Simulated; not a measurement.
fac-W(N2)3(CO)3 (WC3N6O3), relaxed as a singlet with RKS PBE-D4/def2-SVP, starting from the GFN2-xTB geometry. Force threshold 0.03 eV/Å.

In the def2 sets W takes a core potential; there is no spin–orbit coupling.

Start:

```
atom    x (Å)    y (Å)    z (Å)
  W1   0.0053   0.0099   0.0018
  N2  -0.4225   1.2062   1.4593
  N3  -0.6570   1.8988   2.2941
  C4   0.4779  -1.2185  -1.5207
  O5   0.7275  -1.9285  -2.3744
  N6   1.8647   0.1003   0.5238
  N7   2.9310   0.1650   0.8243
  C8  -1.9330  -0.0509  -0.5361
  O9  -3.0268  -0.1080  -0.8449
 N10   0.2858   1.5490  -1.1341
 N11   0.4529   2.4376  -1.7776
 C12  -0.2692  -1.5766   1.2094
 O13  -0.4366  -2.4843   1.8751
```

| step | energy (eV) | largest force component (eV/Å) | SCF passes |
| --- | --- | --- | --- |
| 1 | -19989.7283 | 3.374 | 24 |
| 2 | -19990.7187 | 1.219 | 29 |
| 3 | -19990.7891 | 0.563 | 31 |
| 4 | -19990.8173 | 0.124 | 31 |
| 5 | -19990.8178 | 0.017 | 24 |

Force components are those of the run's own axes.

End:

```xyz
13

W    -0.0141   -0.0233   -0.0070
N    -0.4765    1.2999    1.5908
N    -0.7222    2.0010    2.4384
C     0.4372   -1.2740   -1.5303
O     0.6881   -1.9998   -2.4037
N     2.0294    0.0873    0.5669
N     3.1132    0.1453    0.8710
C    -1.9593   -0.1140   -0.5513
O    -3.0772   -0.1772   -0.8656
N     0.3002    1.6736   -1.2476
N     0.4664    2.5731   -1.9062
C    -0.3057   -1.6311    1.1839
O    -0.4793   -2.5608    1.8607
```

By distances, no bond broke or formed. The bond that changes most is W1–N10, from 1.93 to 2.13 Å (atoms count from 1).

No frequencies were taken in this run, so the end may be a saddle point.

It took 12 s on 2 threads of AMD EPYC 7R13 on a shared host and a share (18 GiB) of an NVIDIA H100 80GB HBM3, peak host memory 0.86 GiB.
